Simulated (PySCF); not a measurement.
## Finite-field polarisability of Xe⁺ (xenon, charge +1)

[Kr] 4d10 5s2 5p5, 2P determinant. Calculation: PySCF 2.14, in aug-cc-pVDZ-PP with ECP28MDF (5s4p3d, 32 functions); a scalar-relativistic core potential. Frozen: 4s2 4p6 4d10. Energy changes in a uniform field (μhartree):

```csv
axis,F (au),HF,MP2,CCSD,CCSD(T)
x,0.0034,-99.030,-98.500,-98.718,-98.830
x,0.0068,-396.135,-394.018,-394.892,-395.342
y,0.0033,-98.521,-98.835,-99.320,-99.460
y,0.0066,-394.127,-395.386,-397.326,-397.888
```

By symmetry the remaining axis equals y.

Q: Derive α along x at CCSD(T) from the two fields.

A: With ΔE = −αF²/2 − γF⁴/24, α = −(16 ΔE(F) − ΔE(2F))/(6F²) = 17.10 bohr³.

Q: And the mean polarisability at each level?

A: The components xx, yy, zz at CCSD(T) are 17.10, 18.27, 18.27, the third axis being equal by symmetry to one of the two computed. Means: HF 17.77, MP2 17.78, CCSD 17.85, CCSD(T) 17.88 bohr³.

A double-zeta set is small for polarisabilities.
